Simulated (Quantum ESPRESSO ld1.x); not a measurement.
Species: the americium ion Am35+. Configuration: [Kr] 4d10 4f14. Method: scalar-relativistic Kohn-Sham, LDA (Slater exchange, VWN5 correlation), spin-polarised, spherical densities, point nucleus; computed with ld1.x of Quantum ESPRESSO 7.5.

Normalised radial functions P(r) = r R(r), r in bohr:

r,4s
0.0009703,0.3251
0.001094,0.3490
0.001234,0.3739
0.001391,0.3997
0.001568,0.4261
0.001768,0.4528
0.001993,0.4795
0.002266,0.5074
0.002555,0.5323
0.00288,0.5554
0.003247,0.5756
0.003662,0.5920
0.004128,0.6032
0.004655,0.6079
0.005248,0.6043
0.005965,0.5895
0.006725,0.5632
0.007583,0.5229
0.00855,0.4669
0.00964,0.3934
0.01087,0.3013
0.01225,0.1903
0.01382,0.0609
0.0157,-0.0946
0.01771,-0.2527
0.01996,-0.4159
0.02251,-0.5751
0.02538,-0.7184
0.02861,-0.8318
0.03226,-0.8992
0.03637,-0.9046
0.04134,-0.8261
0.04661,-0.6638
0.05256,-0.4149
0.05926,-0.0906
0.06681,0.2836
0.07533,0.6671
0.08493,1.0065
0.09576,1.2416
0.1088,1.3134
0.1227,1.1705
0.1384,0.8138
0.156,0.2723
0.1759,-0.3848
0.1983,-1.0580
0.2236,-1.6375
0.2521,-2.0294
0.2865,-2.1811
0.3231,-2.0753
0.3643,-1.7827
0.4107,-1.3869
0.4631,-0.9753
0.5221,-0.6166
0.5887,-0.3475
0.6637,-0.1727
0.7544,-0.0702
0.8505,-0.0257
0.959,-0.0079
1.081,-0.0020

4s: eigenvalue -2622.6 eV, 3 radial nodes at r = 0.0146, 0.0611, 0.164 bohr, <r> = 0.301 bohr, 90 % of the charge inside 0.429 bohr.

The calculation behind this took 0.88 s on one thread (processor not recorded).
